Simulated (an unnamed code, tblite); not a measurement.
Cost and result up the ladder for Nb(NEt)(OMe)3 (C₅H₁₄NNbO₃) (24 atoms). Total charge 0; singlet. Geometry: r2SCAN-D4/def2-SVP.

Cartesian coordinates in Å:
```
Nb -0.930 0.478 0.217
N 0.415 -0.401 -0.525
C 1.528 -1.100 -1.079
C 2.698 -1.212 -0.103
H 1.215 -2.116 -1.391
H 1.868 -0.591 -2.003
H 3.544 -1.752 -0.559
H 3.046 -0.211 0.197
H 2.393 -1.751 0.808
O -1.130 -0.151 2.005
C -0.619 -1.021 2.972
H -0.101 -0.454 3.766
H 0.099 -1.739 2.534
H -1.439 -1.593 3.442
O -2.496 0.136 -0.813
C -2.983 -0.535 -1.938
H -2.184 -1.101 -2.452
H -3.416 0.185 -2.656
H -3.779 -1.244 -1.647
O -0.490 2.333 0.198
C 0.488 3.261 -0.168
H 1.366 2.769 -0.626
H 0.830 3.827 0.717
H 0.077 3.984 -0.896
```

The unnamed code on 2 threads of AMD EPYC 7R13 on a shared host and a share (18 GiB) of an NVIDIA H100 80GB HBM3. Times are rough, summed over both states, and most runs start from the orbitals of an earlier one. B2PLYP/def2-TZVP serves as the yardstick here, not as an exact answer. The other state is a triplet at its own geometry.

In the def2 sets Nb takes a core potential; there is no spin–orbit coupling. The xTB rows come from tblite. Correlated methods freeze 9 core orbitals; core or outer-core shells of Nb are correlated, in sets that lack core-valence functions. Single mean-field runs in def2-TZVP are fitted with def2-universal-jkfit.

xTB has no spin-polarisation term.

| level | functions | triplet − singlet (eV) | difference from B2PLYP/def2-TZVP (eV) |
| --- | --- | --- | --- |
| PBE0-D4/def2-TZVP (with forces) | 403 | 2.85 | -0.37 |
| B2PLYP/def2-TZVP | 403 | 3.23 | 0.00 |
| GFN1-xTB | 73 | 2.40 | -0.83 |
| GFN2-xTB | 59 | 2.07 | -1.15 |
| PBE-D4/def2-TZVP | 403 | 2.94 | -0.29 |
| RPA@PBE/def2-TZVP | 403 | 3.12 | -0.11 |
| ωB97M-V/def2-TZVP (with forces) | 403 | 2.90 | -0.33 |
| r2SCAN-D4/def2-TZVP | 403 | 2.77 | -0.45 |
| r2SCAN0-D4/def2-TZVP | 403 | 2.66 | -0.56 |

**Question.** Estimate how long each takes.

**Answer.** PBE-D4/def2-TZVP 7.2 s; r2SCAN-D4/def2-TZVP 7.3 s; B2PLYP/def2-TZVP 7.4 s; PBE0-D4/def2-TZVP (with forces) 8.4 s; r2SCAN0-D4/def2-TZVP 9.4 s; RPA@PBE/def2-TZVP 11 s; ωB97M-V/def2-TZVP (with forces) 13 s. On shared hardware such times vary by a factor of up to 3.
